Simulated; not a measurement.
Reactions of C5H12S, SMILES `CCC(C)CS`.

Computed with an electronic-structure code on PBE0-D4/def2-TZVP structures; ΔE is electronic, products minus reactants. CCSD(T)/CBS is the MP2 limit (def2-TZVPP, def2-QZVPP) plus CCSD(T) − MP2 in def2-TZVPP, frozen cores. This one scheme is used for every species. DFT in def2-TZVPP. def2 core potentials past Kr. For Sn outer-core shells are correlated without core-valence functions, which leaves a few kJ/mol of doubt a bond. Each species was taken in one conformer, which may not be the lowest.

```csv
reaction,B2PLYP (kcal/mol),r2SCAN-D4 (kcal/mol)
`CCC(C)CS` + `[NH2][AlH2]` → `[AlH2][NH]CS` + `CCCC`,7.2,8.0
`CCC(C)CS` + `CCOC=O` → `CCOC(=O)C(C)CC` + CH₃SH,-6.0,-6.5
`CCC(C)CS` + NH₃ → `CCC(C)N` + CH₃SH,6.6,7.2
`CCC(C)CS` + H–F → `CCF` + `CCCS`,6.5,7.2
`CCC(C)CS` + `FC1BN1` → `CN1BC1F` + `CC(C)CS`,0.9,1.4
`CCC(C)CS` + `CC(C)S` → `CCSC(C)C` + `CCCS`,1.8,1.8
`CCC(C)CS` + `O[Si]F` → `CO[Si]F` + `CCCCS`,11.3,12.3
`CCC(C)CS` + `CNC` → `CN(C)C` + `CC(C)CS`,2.8,2.7
`CCC(C)CS` + `C[S][Sn][SH]` → `C[S][Sn][S]C` + `CCCCS`,8.5,9.0
`CCC(C)CS` + `C=C=N` → `C=C=NCS` + `CCCC`,4.5,6.1
```

Q: Give the CCSD(T)/CBS values in the same order. (Estimate.)

A: The calculation gave: 9.7, -5.7, 8.6, 11.3, 2.2, 2.5, 13.9, 3.2, 9.5, 7.2 kcal/mol.

Largest T1 diagnostic: 0.016, for `C[S][Sn][SH]`.

Wall times of runs on species here: PBE0-D4/def2-TZVP vibrational analysis (18 runs), 1.2 s to 9.2 min each. They ran on 2 to 4 threads of various AMD EPYC, Arm Neoverse and Intel Xeon processors (where recorded), plus one NVIDIA H100 GPU for one of the runs. Some shared hosts and GPUs; development build.
